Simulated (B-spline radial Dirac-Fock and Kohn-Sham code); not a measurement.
**Magnetic form factor of the 5d shell of Sg³¹⁺**

System: seaborgium as Sg³¹⁺, configuration 1s2 2s2 2p6 3s2 3p6 3d10 4s2 4p6 4d10 4f14 5s2 5p6 5d7 (predicted ground configuration).

Calculated with a radial B-spline solver, using Dirac-Fock orbitals of the configuration average with a finite nucleus. ⟨j_K⟩ is the integral of the 5d radial density with the spherical Bessel function j_K(4πsr), s = sin θ/λ.

```tsv
s (Å⁻¹)	⟨j0⟩	⟨j2⟩	⟨j4⟩
0	1.0000	0.0000	0.0000
0.08	0.9817	0.0073	0.0000
0.09	0.9768	0.0092	0.0000
0.1	0.9715	0.0114	0.0000
0.12	0.9591	0.0162	0.0001
0.14	0.9447	0.0219	0.0002
0.17	0.9194	0.0318	0.0004
0.2	0.8899	0.0431	0.0007
0.23	0.8566	0.0558	0.0011
0.27	0.8070	0.0743	0.0021
0.31	0.7524	0.0941	0.0036
0.36	0.6789	0.1198	0.0062
0.42	0.5860	0.1504	0.0108
0.5	0.4604	0.1876	0.0196
0.58	0.3405	0.2172	0.0315
0.68	0.2087	0.2395	0.0502
0.79	0.0962	0.2427	0.0737
0.92	0.0118	0.2202	0.1010
1.08	-0.0281	0.1661	0.1262
1.26	-0.0176	0.0949	0.1356
1.47	0.0209	0.0286	0.1201
```

Radial moments of the shell: ⟨r²⟩ = 0.3919, ⟨r⁴⟩ = 0.2134, ⟨r⁶⟩ = 0.1476 in powers of bohr.
